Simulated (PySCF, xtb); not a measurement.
C₃H₇B, SMILES B(C)C=C. One conformer was computed; it need not be the lowest.

Harmonic wavenumbers (cm⁻¹) from GFN2-xTB run with xtb 6.7.1 at its own minimum, in rising order: 54, 92, 227, 389, 524, 628, 778, 832, 914, 933, 988, 1035, 1040, 1211, 1300, 1380, 1418, 1483, 1491, 1646, 2608, 2994, 3011, 3015, 3042, 3074, 3102.

Problem. What does B3LYP-D3(BJ)/def2-SVP (PySCF) give at its own minimum? (An estimate is asked for; the answer gives what the named calculation found.)

Solution. 79, 102, 249, 478, 498, 666, 749, 911, 954, 992, 1020, 1059, 1065, 1239, 1304, 1324, 1432, 1432, 1438, 1667, 2557, 3008, 3065, 3113, 3116, 3129, 3209. Paired by order, the mean absolute difference is 44 cm⁻¹ and the zero-point energies are 56.1 and 57.0 kcal/mol.
